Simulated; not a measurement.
Molecular dynamics of CH₄OSSi

Input file:

```yaml
crystal:
  periodic: [false, false, false]
  atoms:
    - { symbol: C, position_ang: [-0.156828, 1.189659, 0.140528] }
    - { symbol: Si, position_ang: [0.465677, -0.370544, -0.676698] }
    - { symbol: O, position_ang: [0.217078, -1.837952, 0.495007] }
    - { symbol: S, position_ang: [-1.030828, -1.903095, -0.704393] }
    - { symbol: H, position_ang: [0.670918, 1.765465, 0.562022] }
    - { symbol: H, position_ang: [-0.678141, 1.82264, -0.583001] }
    - { symbol: H, position_ang: [-0.856775, 0.920327, 0.935083] }
    - { symbol: H, position_ang: [1.368898, -1.58651, -0.168548] }
basis:
  gaussian: { orbitals: def2-SVPD }
hamiltonian:
  xc: { name: BHLYP }
  dispersion: d4
md:
  timestep: 0.5
  n_steps: 200
  ensemble: nve
  temperature: 300.0
  initial_velocities: maxwell_boltzmann
  seed: 4252
```

Run as:

```bash
$ dft run input.yaml --threads 2 --pin off --max-ram 3072MiB --backend cpu --events-out ev --progress --plain --runs-dir out
```

It starts at the highest image of a converged band. Of that band: Neighbouring images differ by up to 2.0 eV, so the band resolves the path poorly. A vibrational analysis at the climbing image gives one clearly imaginary mode, 1666i cm⁻¹: a first-order saddle point.

Output, in part (step lines, the closing report, with atoms numbered from 0):

```
md step     0: t =     0.00 fs  T =   300.0 K  F+E_penalty+E_count = -21849.66790576 eV  E_kin = 0.232668 eV  conserved = -21849.43523776 eV  (30 SCF iters)
md step     1: t =     0.50 fs  T =   296.7 K  F+E_penalty+E_count = -21849.66533868 eV  E_kin = 0.230137 eV  conserved = -21849.43520211 eV  (35 SCF iters)
md step     2: t =     1.00 fs  T =   287.4 K  F+E_penalty+E_count = -21849.65803717 eV  E_kin = 0.222934 eV  conserved = -21849.43510269 eV  (35 SCF iters)
md step     3: t =     1.50 fs  T =   274.1 K  F+E_penalty+E_count = -21849.64755472 eV  E_kin = 0.212584 eV  conserved = -21849.43497080 eV  (36 SCF iters)
md step     4: t =     2.00 fs  T =   259.3 K  F+E_penalty+E_count = -21849.63594440 eV  E_kin = 0.201093 eV  conserved = -21849.43485106 eV  (36 SCF iters)
md step     5: t =     2.50 fs  T =   245.4 K  F+E_penalty+E_count = -21849.62506799 eV  E_kin = 0.190285 eV  conserved = -21849.43478346 eV  (36 SCF iters)
md step     6: t =     3.00 fs  T =   233.6 K  F+E_penalty+E_count = -21849.61598066 eV  E_kin = 0.181195 eV  conserved = -21849.43478560 eV  (36 SCF iters)
md step     7: t =     3.50 fs  T =   224.1 K  F+E_penalty+E_count = -21849.60865885 eV  E_kin = 0.173813 eV  conserved = -21849.43484558 eV  (36 SCF iters)
[... lines left out ...]
Total energy: -21850.82638719 eV, -803.0030587071 hartree
Atom 0 at    -0.021475     1.311212     0.072238 Å, force    -0.723264     0.127982    -0.894805 eV/Å
Atom 1 at     0.420531    -0.388053    -0.436229 Å, force     0.023997    -4.164088     0.131673 eV/Å
Atom 2 at     0.105870    -1.957520     0.458689 Å, force     2.092808     2.460241     0.577662 eV/Å
Atom 3 at    -0.988503    -1.908351    -0.803400 Å, force    -2.398905    -0.054497    -1.069051 eV/Å
Atom 4 at     0.646103     2.135860    -0.163449 Å, force     0.321633    -0.273345    -0.929153 eV/Å
Atom 5 at    -0.886342     1.202703    -0.664919 Å, force     0.531852     1.414707     1.067295 eV/Å
Atom 6 at    -0.328115     1.637570     1.061154 Å, force    -0.610906    -0.982215     0.274921 eV/Å
Atom 7 at     1.137215    -0.949807    -1.648091 Å, force     0.762784     1.471215     0.841458 eV/Å
Dipole moment:     0.288673     1.066007    -0.073573 e Å
```

The steps, from the saved trajectory:

```
time (fs)  T (K)  potential energy less start (eV)  conserved less start (meV/atom)
      0.0    300                             0.000                             0.00
      3.0    234                             0.052                             0.06
      6.0    167                             0.104                             0.04
      9.0    113                             0.145                             0.05
     12.0     86                             0.166                             0.06
     15.0    112                             0.146                             0.03
     18.0    150                             0.117                             0.07
     21.0    276                             0.019                             0.06
     24.0    603                            -0.234                             0.14
     27.0   1487                            -0.920                             0.04
     30.0   2559                            -1.754                            -0.22
     33.0   2804                            -1.944                            -0.20
     36.0   2422                            -1.646                            -0.07
     39.0   2171                            -1.451                             0.00
     42.0   2265                            -1.525                            -0.12
     45.0   2178                            -1.458                            -0.21
     48.0   1653                            -1.048                             0.15
     51.0   1630                            -1.033                            -0.18
     54.0   1302                            -0.777                             0.06
     57.0   1406                            -0.857                             0.04
     60.0   2048                            -1.356                            -0.08
     63.0   2516                            -1.720                            -0.11
     66.0   2387                            -1.619                            -0.15
     69.0   1733                            -1.112                             0.02
     72.0   1365                            -0.826                             0.05
     75.0   1520                            -0.946                            -0.03
     78.0   1647                            -1.046                            -0.15
     81.0   1909                            -1.248                             0.02
     84.0   2507                            -1.714                            -0.28
     87.0   2243                            -1.507                            -0.04
     90.0   2171                            -1.451                            -0.02
     93.0   2409                            -1.638                            -0.29
     96.0   2029                            -1.340                             0.08
     99.0   1896                            -1.239                            -0.21
```

All steps were run. The conserved energy stayed within 0.36 meV per atom of its start (net change -0.12 meV per atom), so the integration is sound. The system heated up, since it started high on the potential surface and ran downhill. A run of 0.1 ps of so small a system gives no equilibrium averages. The orbitals stay closed-shell, which can raise the energy where a bond breaks towards radicals; this wasn't checked here.

The step under study would form O3–H8 and break Si2–H8. These pairs go: O3–H8 1.35 → 2.55 Å, Si2–H8 1.60 → 1.52 Å. In the last frame they stand as before the step (other bonds may differ from the relaxed reactants and products). It ends as one piece, CH4OSSi. Pairs count as bonded within 1.25 times the sum of covalent radii (0.12 Å more for H–H).

Last frame:

```xyz
8
Properties=species:S:1:pos:R:3
C -0.021 1.311 0.072
Si 0.420 -0.388 -0.436
O 0.106 -1.958 0.459
S -0.989 -1.908 -0.803
H 0.646 2.136 -0.163
H -0.886 1.203 -0.665
H -0.328 1.638 1.061
H 1.137 -0.950 -1.648
```

Run time: 4.6 min on 2 threads of AMD EPYC 9B45 (Zen 5), with other jobs on the host, peak memory 0.31 GiB.
